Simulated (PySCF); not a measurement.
PySCF job for 3-chloro-1,1-difluoropropa-1,2-diene (C3HClF2), SMILES C(F)(=C=CCl)F, PBE0/def2-TZVP. Geometry optimised at B3LYP-D3(BJ)/def2-SVP.

```python
import numpy as np
from pyscf import gto, scf, dft, lo
from pyscf.data import radii
from pyscf.prop.polarizability import rks as pol

mol = gto.M(
    atom='''
    F    -2.16481473    0.18399644    1.08142160
    C    -1.43900578   -0.02830377   -0.00000000
    F    -2.16481473    0.18399644   -1.08142160
    C    -0.18847035   -0.40865069    0.00000000
    C     1.06408294   -0.77701979    0.00000000
    Cl    2.40917393    0.34082461   -0.00000000
    H     1.39106739   -1.82210876    0.00000000
    ''',
    basis='def2-TZVP',
    charge=0,
    spin=0,
    symmetry=True,
    max_memory=1600,
    verbose=4,
)
mf = dft.RKS(mol, xc='pbe0').density_fit(auxbasis='def2-universal-jkfit')
mf.grids.level = 3
mf.conv_tol = 1e-10
mf.max_cycle = 100
mf.kernel()
mf.analyze()

# [left out here: the lines that compute and print the populations, bond orders and multipoles]
```

It prints:

```
PySCF version 2.14.0

[INPUT] verbose = 4
[INPUT] num. atoms = 7
[INPUT] num. electrons = 54
[INPUT] charge = 0
[INPUT] spin (= nelec alpha-beta = 2S) = 0
[INPUT] symmetry True subgroup None
[INPUT] Mole.unit = angstrom
[INPUT] Symbol           X                Y                Z      unit          X                Y                Z       unit  Magmom
[INPUT]  1 F     -2.164814730000   0.183996440000   1.081421600000 AA   -4.090906950124   0.347702879495   2.043590649189 Bohr   0.0
[INPUT]  2 C     -1.439005780000  -0.028303770000   0.000000000000 AA   -2.719326815866  -0.053486373593   0.000000000000 Bohr   0.0
[INPUT]  3 F     -2.164814730000   0.183996440000  -1.081421600000 AA   -4.090906950124   0.347702879495  -2.043590649189 Bohr   0.0
[INPUT]  4 C     -0.188470350000  -0.408650690000   0.000000000000 AA   -0.356157344101  -0.772237884715   0.000000000000 Bohr   0.0
[INPUT]  5 C      1.064082940000  -0.777019790000   0.000000000000 AA    2.010825330422  -1.468354596467   0.000000000000 Bohr   0.0
[INPUT]  6 Cl     2.409173930000   0.340824610000   0.000000000000 AA    4.552678914142   0.644065169412   0.000000000000 Bohr   0.0
[INPUT]  7 H      1.391067390000  -1.822108760000   0.000000000000 AA    2.628736387914  -3.443286525571   0.000000000000 Bohr   0.0

nuclear repulsion = 250.856148227486
point group symmetry = Cs
symmetry origin: [-2.79959467e-09  1.04984785e-09  0.00000000e+00]
symmetry axis x: [1.00000000e+00 1.09947473e-09 3.07494935e-18]
symmetry axis y: [ 1.09947473e-09 -1.00000000e+00 -3.99219656e-18]
symmetry axis z: [ 0.00000000e+00 -3.99219656e-18  1.00000000e+00]
num. orbitals of irrep A' = 124
num. orbitals of irrep A" = 74
number of shells = 72
number of NR pGTOs = 301
number of NR cGTOs = 198
basis = def2-TZVP
ecp = {}


******** <class 'pyscf.df.df_jk.DFSymAdaptedRKS'> ********
method = DFSymAdaptedRKS
initial guess = minao
damping factor = 0
level_shift factor = 0
DIIS = <class 'pyscf.scf.diis.CDIIS'>
diis_start_cycle = 1
[...]
MO #149 (A' #95), energy= 3.76196364942183 occ= 0
MO #150 (A" #55), energy= 3.79054905414707 occ= 0
MO #151 (A' #96), energy= 3.86429053249922 occ= 0
MO #152 (A" #56), energy= 3.92488338070399 occ= 0
MO #153 (A' #97), energy= 4.01117608544002 occ= 0
MO #154 (A' #98), energy= 4.05196493521451 occ= 0
MO #155 (A" #57), energy= 4.11438452022503 occ= 0
MO #156 (A' #99), energy= 4.26122715653324 occ= 0
MO #157 (A' #100), energy= 4.35461120593742 occ= 0
MO #158 (A' #101), energy= 4.49185969247927 occ= 0
MO #159 (A" #58), energy= 4.50637437537309 occ= 0
MO #160 (A" #59), energy= 4.79866312416066 occ= 0
MO #161 (A' #102), energy= 4.8847403772282 occ= 0
MO #162 (A' #103), energy= 4.94631063358893 occ= 0
MO #163 (A' #104), energy= 4.99454914502627 occ= 0
MO #164 (A" #60), energy= 5.2597362184024 occ= 0
MO #165 (A' #105), energy= 5.30183467117275 occ= 0
MO #166 (A" #61), energy= 6.83081838058405 occ= 0
MO #167 (A' #106), energy= 6.8400316404478 occ= 0
MO #168 (A" #62), energy= 6.84516070957338 occ= 0
MO #169 (A" #63), energy= 6.84562236474838 occ= 0
MO #170 (A' #107), energy= 6.84856168360102 occ= 0
MO #171 (A" #64), energy= 6.95890079240803 occ= 0
MO #172 (A' #108), energy= 7.0050717309056 occ= 0
MO #173 (A' #109), energy= 7.05359601110115 occ= 0
MO #174 (A' #110), energy= 7.13817805834725 occ= 0
MO #175 (A' #111), energy= 7.18251404275274 occ= 0
MO #176 (A" #65), energy= 7.34908507625345 occ= 0
MO #177 (A" #66), energy= 7.36973268641516 occ= 0
MO #178 (A' #112), energy= 7.48119479031065 occ= 0
MO #179 (A" #67), energy= 7.88167315551014 occ= 0
MO #180 (A" #68), energy= 8.27259857770335 occ= 0
MO #181 (A' #113), energy= 8.39667978548005 occ= 0
MO #182 (A" #69), energy= 8.40021905605576 occ= 0
MO #183 (A' #114), energy= 8.49243946263284 occ= 0
MO #184 (A' #115), energy= 8.74801584925454 occ= 0
MO #185 (A" #70), energy= 8.76931579163461 occ= 0
MO #186 (A" #71), energy= 8.90122533947389 occ= 0
MO #187 (A' #116), energy= 8.94317613108669 occ= 0
MO #188 (A" #72), energy= 8.98173319798255 occ= 0
MO #189 (A' #117), energy= 9.03210001754473 occ= 0
MO #190 (A" #73), energy= 10.7475325423394 occ= 0
MO #191 (A' #118), energy= 10.7935169979978 occ= 0
MO #192 (A' #119), energy= 11.2664203831712 occ= 0
MO #193 (A' #120), energy= 22.4001416334638 occ= 0
MO #194 (A' #121), energy= 22.9891714137836 occ= 0
MO #195 (A' #122), energy= 23.5106590727121 occ= 0
MO #196 (A' #123), energy= 25.2878931050369 occ= 0
MO #197 (A' #124), energy= 57.1259638091618 occ= 0
MO #198 (A" #74), energy= 57.3233923962399 occ= 0
 ** Mulliken pop on meta-lowdin orthogonal AOs  **
 ** Mulliken pop  **
pop of  0 F 1s            1.99997
pop of  0 F 2s            1.82374
pop of  0 F 3s            0.00463
pop of  0 F 4s            0.00074
pop of  0 F 5s            0.00003
pop of  0 F 2px           1.80524
pop of  0 F 2py           1.89888
pop of  0 F 2pz           1.67232
pop of  0 F 3px           0.00310
pop of  0 F 3py           0.00247
pop of  0 F 3pz           0.00271
pop of  0 F 4px           0.00027
pop of  0 F 4py           0.00031
pop of  0 F 4pz           0.00037
pop of  0 F 3dxy          0.00066
pop of  0 F 3dyz          0.00139
pop of  0 F 3dz^2         0.00246
pop of  0 F 3dxz          0.00352
pop of  0 F 3dx2-y2       0.00073
pop of  0 F 4dxy          0.00007
pop of  0 F 4dyz          0.00013
pop of  0 F 4dz^2         0.00030
pop of  0 F 4dxz          0.00041
pop of  0 F 4dx2-y2       0.00008
pop of  0 F 4f-3          0.00001
pop of  0 F 4f-2          0.00006
pop of  0 F 4f-1          0.00005
pop of  0 F 4f+0          0.00006
pop of  0 F 4f+1          0.00018
pop of  0 F 4f+2          0.00008
pop of  0 F 4f+3          0.00001
pop of  1 C 1s            1.99991
pop of  1 C 2s            0.82865
pop of  1 C 3s            0.01104
pop of  1 C 4s            0.00105
pop of  1 C 5s            0.00028
pop of  1 C 2px           0.89694
pop of  1 C 2py           1.01003
pop of  1 C 2pz           0.65620
pop of  1 C 3px           0.01217
pop of  1 C 3py           0.00392
pop of  1 C 3pz           0.01435
pop of  1 C 4px           0.00160
pop of  1 C 4py           0.00035
pop of  1 C 4pz           0.00041
pop of  1 C 3dxy          0.00429
pop of  1 C 3dyz          0.00397
pop of  1 C 3dz^2         0.00445
pop of  1 C 3dxz          0.00244
pop of  1 C 3dx2-y2       0.00352
pop of  1 C 4dxy          0.00009
pop of  1 C 4dyz          0.00013
pop of  1 C 4dz^2         0.00030
pop of  1 C 4dxz          0.00103
pop of  1 C 4dx2-y2       0.00012
pop of  1 C 4f-3          0.00080
pop of  1 C 4f-2          0.00037
pop of  1 C 4f-1          0.00029
pop of  1 C 4f+0          0.00057
pop of  1 C 4f+1          0.00086
pop of  1 C 4f+2          0.00053
pop of  1 C 4f+3          0.00072
pop of  2 F 1s            1.99997
pop of  2 F 2s            1.82374
pop of  2 F 3s            0.00463
pop of  2 F 4s            0.00074
pop of  2 F 5s            0.00003
pop of  2 F 2px           1.80524
pop of  2 F 2py           1.89888
pop of  2 F 2pz           1.67232
pop of  2 F 3px           0.00310
pop of  2 F 3py           0.00247
pop of  2 F 3pz           0.00271
pop of  2 F 4px           0.00027
pop of  2 F 4py           0.00031
pop of  2 F 4pz           0.00037
pop of  2 F 3dxy          0.00066
pop of  2 F 3dyz          0.00139
pop of  2 F 3dz^2         0.00246
pop of  2 F 3dxz          0.00352
pop of  2 F 3dx2-y2       0.00073
pop of  2 F 4dxy          0.00007
pop of  2 F 4dyz          0.00013
pop of  2 F 4dz^2         0.00030
pop of  2 F 4dxz          0.00041
pop of  2 F 4dx2-y2       0.00008
pop of  2 F 4f-3          0.00001
pop of  2 F 4f-2          0.00006
pop of  2 F 4f-1          0.00005
pop of  2 F 4f+0          0.00006
pop of  2 F 4f+1          0.00018
pop of  2 F 4f+2          0.00008
pop of  2 F 4f+3          0.00001
pop of  3 C 1s            1.99990
pop of  3 C 2s            0.92134
pop of  3 C 3s            0.00750
pop of  3 C 4s            0.00099
pop of  3 C 5s            0.00028
pop of  3 C 2px           1.07201
pop of  3 C 2py           1.09197
pop of  3 C 2pz           1.02190
pop of  3 C 3px           0.00610
pop of  3 C 3py           0.00502
pop of  3 C 3pz           0.00389
pop of  3 C 4px           0.00169
pop of  3 C 4py           0.00023
pop of  3 C 4pz           0.00014
pop of  3 C 3dxy          0.00145
pop of  3 C 3dyz          0.00022
pop of  3 C 3dz^2         0.00107
pop of  3 C 3dxz          0.00070
pop of  3 C 3dx2-y2       0.00211
pop of  3 C 4dxy          0.00040
pop of  3 C 4dyz          0.00009
pop of  3 C 4dz^2         0.00007
pop of  3 C 4dxz          0.00046
pop of  3 C 4dx2-y2       0.00020
pop of  3 C 4f-3          0.00169
pop of  3 C 4f-2          0.00024
pop of  3 C 4f-1          0.00018
pop of  3 C 4f+0          0.00034
pop of  3 C 4f+1          0.00123
pop of  3 C 4f+2          0.00041
pop of  3 C 4f+3          0.00157
pop of  4 C 1s            1.99991
pop of  4 C 2s            1.00898
pop of  4 C 3s            0.00528
pop of  4 C 4s            0.00170
pop of  4 C 5s            0.00015
pop of  4 C 2px           0.98918
pop of  4 C 2py           1.04111
pop of  4 C 2pz           0.99795
pop of  4 C 3px           0.00679
pop of  4 C 3py           0.00471
pop of  4 C 3pz           0.00033
pop of  4 C 4px           0.00232
pop of  4 C 4py           0.00132
pop of  4 C 4pz           0.00027
pop of  4 C 3dxy          0.00297
pop of  4 C 3dyz          0.00088
pop of  4 C 3dz^2         0.00286
pop of  4 C 3dxz          0.00178
pop of  4 C 3dx2-y2       0.00269
pop of  4 C 4dxy          0.00019
pop of  4 C 4dyz          0.00002
pop of  4 C 4dz^2         0.00008
pop of  4 C 4dxz          0.00017
pop of  4 C 4dx2-y2       0.00022
pop of  4 C 4f-3          0.00107
pop of  4 C 4f-2          0.00005
pop of  4 C 4f-1          0.00067
pop of  4 C 4f+0          0.00045
pop of  4 C 4f+1          0.00068
pop of  4 C 4f+2          0.00004
pop of  4 C 4f+3          0.00067
pop of  5 Cl 1s           1.99999
pop of  5 Cl 2s           1.99975
pop of  5 Cl 3s           1.87004
pop of  5 Cl 4s           0.00293
pop of  5 Cl 5s           0.00017
pop of  5 Cl 2px          1.99992
pop of  5 Cl 2py          1.99993
pop of  5 Cl 2pz          1.99994
pop of  5 Cl 3px          1.53167
pop of  5 Cl 3py          1.68269
pop of  5 Cl 3pz          1.91277
pop of  5 Cl 4px          0.00424
pop of  5 Cl 4py          0.00377
pop of  5 Cl 4pz          0.00142
pop of  5 Cl 5px          0.00019
pop of  5 Cl 5py          0.00018
pop of  5 Cl 5pz          0.00015
pop of  5 Cl 6px          0.00012
pop of  5 Cl 6py          0.00011
pop of  5 Cl 6pz          0.00004
pop of  5 Cl 3dxy         0.00713
pop of  5 Cl 3dyz         0.00167
pop of  5 Cl 3dz^2        0.00249
pop of  5 Cl 3dxz         0.00286
pop of  5 Cl 3dx2-y2      0.00189
pop of  5 Cl 4dxy         0.00007
pop of  5 Cl 4dyz         0.00005
pop of  5 Cl 4dz^2        0.00002
pop of  5 Cl 4dxz         0.00002
pop of  5 Cl 4dx2-y2      0.00042
pop of  5 Cl 4f-3         0.00039
pop of  5 Cl 4f-2         0.00017
pop of  5 Cl 4f-1         0.00009
pop of  5 Cl 4f+0         0.00010
pop of  5 Cl 4f+1         0.00015
pop of  5 Cl 4f+2         0.00001
pop of  5 Cl 4f+3         0.00025
pop of  6 H 1s            0.82826
pop of  6 H 2s            0.00702
pop of  6 H 3s            0.00332
pop of  6 H 2px           0.00034
pop of  6 H 2py           0.00084
pop of  6 H 2pz           0.00012
 [note: PySCF takes these on meta-Lowdin orbitals]
 ** Mulliken atomic charges  **
charge of    0F =     -0.22500
charge of    1C =      0.53860
charge of    2F =     -0.22500
charge of    3C =     -0.14542
charge of    4C =     -0.07548
charge of    5Cl =     -0.02779
charge of    6H =      0.16009
Dipole moment(X, Y, Z, Debye):  0.38884, -1.10995,  0.00000
Mulliken charges [-0.1367  0.3585 -0.1367 -0.1366 -0.0675 -0.059   0.1779] spin [0. 0. 0. 0. 0. 0. 0.]
lowdin charges [ 0.2379 -0.4486  0.2379 -0.1179 -0.4199  0.3656  0.145 ] spin [0. 0. 0. 0. 0. 0. 0.]
meta_lowdin charges [-0.225   0.5386 -0.225  -0.1454 -0.0755 -0.0278  0.1601] spin [0. 0. 0. 0. 0. 0. 0.]
IAO charges [-0.236   0.566  -0.236  -0.1475 -0.128  -0.0096  0.1911] spin [0. 0. 0. 0. 0. 0. 0.]
bond order F1-C2: Mayer 1.162, Wiberg (Lowdin) 1.802
bond order C2-F3: Mayer 1.162, Wiberg (Lowdin) 1.802
bond order F1-C4: Mayer -0.007, Wiberg (Lowdin) 0.169
bond order C2-C4: Mayer 1.840, Wiberg (Lowdin) 1.952
bond order F3-C4: Mayer -0.007, Wiberg (Lowdin) 0.169
bond order C2-C5: Mayer 0.052, Wiberg (Lowdin) 0.349
bond order C4-C5: Mayer 1.906, Wiberg (Lowdin) 2.117
bond order C4-Cl6: Mayer 0.012, Wiberg (Lowdin) 0.228
bond order C5-Cl6: Mayer 1.164, Wiberg (Lowdin) 1.697
bond order C4-H7: Mayer -0.002, Wiberg (Lowdin) 0.122
bond order C5-H7: Mayer 0.925, Wiberg (Lowdin) 0.855
dipole / D [ 0.3888 -1.11    0.    ] traceless quadrupole (Buckingham) / D A [[-2.2105 -1.7537  0.    ]
 [-1.7537  4.3022  0.    ]
 [ 0.      0.     -2.0917]]
ESP charges [-0.1267  0.3787 -0.1267 -0.1413 -0.1678 -0.0257  0.2096]
Isotropic polarizability 51.937346193
Polarizability anisotropy 49.3537270518
```

The calculation finished and met its thresholds.
